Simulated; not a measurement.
All-electron atom: the thorium ion Th2+ in [Rn] 7s1 7p1 (not the ground configuration).

Calculated with a radial shooting solver on a logarithmic mesh with Libxc functionals: non-relativistic Kohn-Sham, PBE, spin-unpolarised, spherical densities, point nucleus; relativity is left out, which matters for an element this heavy.

Energy parts (eV):
total: -662940.06
kinetic: 662804.62
electron-nucleus: -1570822.93
Hartree: 256478.98
exchange-correlation: -11400.74

Orbitals (lengths in bohr, moments of r in powers of bohr; r(90%) holds 90 % of the orbital's charge):
orbital	occ.	eigenvalue (eV)	<r^2>	r(90%)
1s	2	-95981.71	0.0003772	0.0299
2s	2	-16580.10	0.005804	0.108
2p	6	-16027.94	0.004264	0.0957
3s	2	-4158.195	0.03511	0.256
3p	6	-3889.708	0.03207	0.248
3d	10	-3388.265	0.02433	0.223
4s	2	-1048.450	0.1594	0.536
4p	6	-925.7434	0.1605	0.542
4d	10	-697.4148	0.1606	0.552
4f	14	-382.4065	0.1548	0.563
5s	2	-243.7551	0.6871	1.11
5p	6	-197.2369	0.7545	1.17
5d	10	-116.5781	0.9586	1.34
6s	2	-53.4065	3.228	2.40
6p	6	-39.8217	3.963	2.68
7s	1	-15.5588	15.83	5.29
7p	1	-12.1333	20.58	6.04

The highest occupied level is 7p at -12.133 eV. Summed over all electrons, <r^2> = 87.73 bohr^2, which gives a Langevin (diamagnetic) susceptibility term of -69.5 x 10^-6 cm^3/mol.

Cost: the run behind this took 0.19 s of wall time on one thread (processor not recorded).
